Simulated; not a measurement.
The same ligand exchange along the group B, Al, Ga, In.

Gas-phase electronic energies from the program, PBE0-D4/def2-TZVP geometries. CBS: MP2 limit from def2 TZ/QZ plus the TZ coupled-cluster correction, frozen cores. This one scheme is used for every species. Functionals use def2-TZVPP. Elements past krypton have def2 core potentials. For Ga, In, Se outer-core shells are correlated without core-valence functions, which leaves a few kJ/mol of doubt a bond. Scalar relativity is left out up to krypton. Each species was taken in one conformer, which may not be the lowest.

```csv
reaction,PBE0-D4 (kJ/mol),CCSD(T)/CBS(def2) (kJ/mol)
`ClB(Cl)[SeH]` + `N=C=O` → `O=C=NB(Cl)Cl` + H₂Se,-33,-30
`[Cl][Al]([Cl])[SeH]` + `N=C=O` → `O=C=[N][Al]([Cl])[Cl]` + H₂Se,-12,-16
`[Cl][Ga]([Cl])[SeH]` + `N=C=O` → `O=C=[N][Ga]([Cl])[Cl]` + H₂Se,42,34
`[Cl][In]([Cl])[SeH]` + `N=C=O` → `O=C=[N][In]([Cl])[Cl]` + H₂Se,69,59
```

Largest T1 diagnostic: 0.018, for `N=C=O`.

Wall-clock times of runs on species here: PBE0-D4/def2-TZVP vibrational analysis (10 runs), 4.5 s to 2 min each. They ran on 2 to 4 threads of various AMD EPYC and Arm Neoverse processors (where recorded). Some shared hosts; development build.
